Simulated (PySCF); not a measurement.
The PySCF input:
```python
from pyscf import gto, scf, dft

mol = gto.Mole()
mol.atom = '''
    B     1.53569750    0.50339608    0.90170953
    H     2.26947808   -0.31264101    0.46345974
    H     1.51094577    1.65675489    0.64509008
    H     1.78075704    0.49130582    2.06693631
    C    -0.03545359   -1.43389707   -0.83959053
    S    -0.19296500   -0.11555288    0.39172388
    C    -1.04395379    1.16018410   -0.57121011
    H     0.50158706   -1.07170031   -1.71234854
    H    -1.02889360   -1.76764552   -1.12752643
    H     0.50488526   -2.26047565   -0.38660315
    H    -0.46821260    1.40913193   -1.45880108
    H    -1.16034198    2.03968365    0.05592959
    H    -2.02480825    0.78972950   -0.85746241
'''
mol.basis = 'sto-3g'
mol.charge = 1
mol.spin = 1
mol.verbose = 4
mol.build()

mf = dft.UKS(mol)
mf.xc = 'm062x'
mf.kernel()
mf.analyze()
```

**Question.** What HOMO energy does PySCF with M062X/STO-3G give?

**Answer.** -14.28 eV

**Question.** What is the computed <S^2> (M062X/STO-3G)?

**Answer.** 0.752

**Question.** What nuclear repulsion energy does M062X/STO-3G give?

**Answer.** 173.6162 Eh

**Question.** Estimate the total energy that M062X/STO-3G returns for this input.

**Answer.** -997.423882 Ry

**Question.** What is the computed number of basis functions (M062X/STO-3G)?

**Answer.** 33

These values belong to the state on which the SCF converged, which isn't shown to be the lowest.
